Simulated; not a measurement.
`C[CH2][Ga]([F])[SH]` + `[CH3][SbH][OH]` → `CC[O][SbH][CH3]` + `[F][GaH][SH]`  (substitution at a C–Ga bond)

Isolated molecules relaxed with PBE0-D4/def2-TZVP; ΔE leaves out vibrations. CCSD(T)/CBS adds triple-zeta CCSD(T) − MP2 to the extrapolated MP2 energy (def2 sets, frozen cores). DFT in def2-TZVPP. B3LYP here is the variant with VWN-RPA as its local correlation; programs differ in this. def2 core potentials past Kr. For Ga, Sb outer-core shells are correlated without core-valence functions, which leaves a few kJ/mol of doubt a bond. Scalar relativity is left out up to krypton. Each species was taken in one conformer, which may not be the lowest.

```tsv
level	ΔE (kJ/mol)	difference from CCSD(T)/CBS
PBE-D4	67.9	-6.9
r2SCAN-D4	67.7	-7.1
PBE0-D4	68.2	-6.6
B3LYP-D4	63.3	-11.5
ωB97X-V	61.2	-13.6
ωB97M-V	64.9	-9.9
PBE	70.3	-4.5
r2SCAN	68.5	-6.3
PBE0	70.3	-4.5
B3LYP	66.8	-8.0
MP2/def2-TZVPP	75.3	0.5
SCS-MP2/def2-TZVPP	69.6	-5.2
CCSD/def2-TZVPP	68.1	-6.7
HF/def2-QZVPP	55.3	-19.5
MP2/CBS(def2)	81.8	7.0
CCSD/CBS(def2)	74.6	-0.2
CCSD(T)/CBS	74.8	0
```

Largest T1 diagnostic among the species: 0.014.

The D4 term adds −3.6 kJ/mol with B3LYP and −2.1 kJ/mol with PBE0; it sums over pairs of atoms, weighted by their polarisabilities, and B3LYP, whose exchange is more repulsive, gets the larger term. In def2-TZVPP, CCSD(T) changes the Hartree–Fock value by +12.7 kJ/mol (the triples alone add +0.3 kJ/mol) and MP2 changes it by +19.6 kJ/mol.

CCSD(T)/CBS has its own doubt, a few kJ/mol and more with outer-core shells, so smaller differences from it don't rank the levels.

Wall times of runs on species here (5 to 14 atoms): PBE0-D4/def2-TZVPP single point (4 runs), 2.1 to 5.5 s each on 2 to 4 threads, plus one NVIDIA H100 GPU for one of the runs; PBE0-D4/def2-TZVP vibrational analysis (3 runs), 77 s to 3.8 min each on 2 to 4 threads. They ran on various AMD EPYC and Arm Neoverse processors (where recorded). Some hosts and some GPUs were shared, and the program was a development build.
